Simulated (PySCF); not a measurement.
**SMILES O=C1CC(Cl)CC1=O, C5H5ClO2**

Cartesian coordinates in Å; atom numbers follow the order of the lines, from 1:
```xyz
13

O    -0.163    2.596   -0.274
C    -0.041    1.418   -0.101
C    -1.059    0.461    0.478
C    -0.591   -0.930    0.062
Cl   -1.244   -1.313   -1.570
C     0.930   -0.835   -0.016
C     1.225    0.594   -0.413
O     2.244    1.030   -0.864
H    -2.067    0.697    0.139
H    -1.038    0.561    1.566
H    -0.944   -1.723    0.720
H     1.373   -1.012    0.968
H     1.373   -1.544   -0.714
```

Method used: GIAO BHandHLYP/pcSseg-1 magnetisability, rotational g tensor and spin-rotation constants, non-relativistic, gas phase (PySCF 2.14.0). Geometry: GFN2-xTB.

(1) Give the nuclear spin-rotation constants along the inertial axes (H = +C I·J) beside the isotropic shieldings.

(2) How do the rotational constants and the g tensor change when H9, H10, H11, H12, H13 are replaced by deuterium?

Answers

(1) Rotational constants 2.6978, 1.3645, 1.1330 GHz. A star marks the isotopologue with that one atom substituted, in its own axes.
```tsv
atom	isotope	Caa (kHz)	Cbb (kHz)	Ccc (kHz)	mean (kHz)	σ (ppm)
Cl5	35Cl	0.701	0.341	0.226	0.423	746.9
H9	1H	-0.236	0.006	-0.114	-0.115	28.9
H10	1H	-0.292	-0.144	0.021	-0.138	29.2
H11	1H	-0.083	-0.140	-0.024	-0.082	27.2
H12	1H	-0.292	-0.144	0.021	-0.138	29.2
H13	1H	-0.237	0.005	-0.113	-0.115	28.9
O1	17O*	-1.817	-1.404	-0.301	-1.174	-408.1
C2	13C*	1.019	0.803	0.346	0.723	-18.1
C3	13C*	0.453	0.297	0.211	0.320	136.0
C4	13C*	0.596	0.272	0.194	0.354	130.7
```
For the geometry as given, no vibrational averaging.

(2) Constants 2.4041, 1.3171, 1.0917 GHz; g -0.0345, -0.0327, -0.0173, against -0.0380, -0.0336, -0.0180 before.

Cost: the PySCF run behind this (13 atoms in its input) took 39 s of wall time on one thread of Intel Xeon Platinum 8259CL, with a peak memory of 0.77 GiB. The host was shared, so the time is rough.
